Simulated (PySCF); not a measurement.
Positional isomers: propene amino. Gas-phase values, no solvent. One relaxed conformer stands for each flexible species; it need not be the lowest. Strings in code marks are SMILES.

These are r2SCAN-D4/def2-TZVP run with PySCF 2.14.0 values and carry that method's errors. Excitations are Tamm–Dancoff values on a coarser integration grid. The basis has no diffuse functions, so Rydberg states are missing or too high.

| species | S1 excitation (TDA) (eV) | HOMO–LUMO gap (eV) | HOMO (eV) |
|---|---|---|---|
| `CC(N)=C` | 5.93 | 5.27 | ? |
| `NCC=C` | ? | ? | -5.89 |
| `C/C=C/N` | 6.04 | 5.21 | -4.75 |
| `C/C=C\N` | 5.75 | 5.25 | -4.78 |

Q: Fill in the missing entries.

A: 
- `CC(N)=C`, HOMO (eV): -4.95
- `NCC=C`, S1 excitation (TDA) (eV): 5.49
- `NCC=C`, HOMO–LUMO gap (eV): 5.46
